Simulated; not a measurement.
Input (PBE/def2-TZVPD):

Input:
```yaml
crystal:
  periodic: [false, false, false]
  atoms:
    - {symbol: Be, position_ang: [-0.00000000, -0.00000000, -0.88442103]}
    - {symbol: O, position_ang: [0.00000000, 0.00000000, 0.44221052]}
basis:
  gaussian:
    orbitals: def2-TZVPD
hamiltonian:
  xc: {name: PBE}
total_charge: 1
magnetization: {spin_polarized: true, initial_magnetization: 1}
```

Output:

```
Functional definition: PBE
integrals: 0.01 GiB planned
341 factors; their error is unknown
mean field: 0.12 GiB planned
mean field evaluation 1: about -2417.8777 eV, gradient 7.0e1 eV
mean field evaluation 2: about -2274.5373 eV, gradient 1.3e2 eV
mean field evaluation 4: about -2433.9399 eV, gradient 4.2e0 eV
mean field evaluation 8: about -2433.9943 eV, gradient 8.6e-2 eV
mean field evaluation 16: about -2433.7622 eV, gradient 8.3e0 eV
mean field evaluation 32: about -2433.0372 eV, gradient 1.6e-5 eV
mean field -2433.99436035 eV, -89.4476429221 hartree, gradient 7.8e-6 eV, S^2 0.752348; 7 other end points of the search recorded, 0 dependent functions left out
reference -2433.99440518 eV, -89.4476445698 hartree; 6, 5 occupied and 56, 57 virtual orbitals, 341 factors
Total energy: -2433.99440518 eV, -89.4476445698 hartree
```

This state (charge 1, doublet) is run at the relaxed geometry of the species with charge 0 and multiplicity 1.
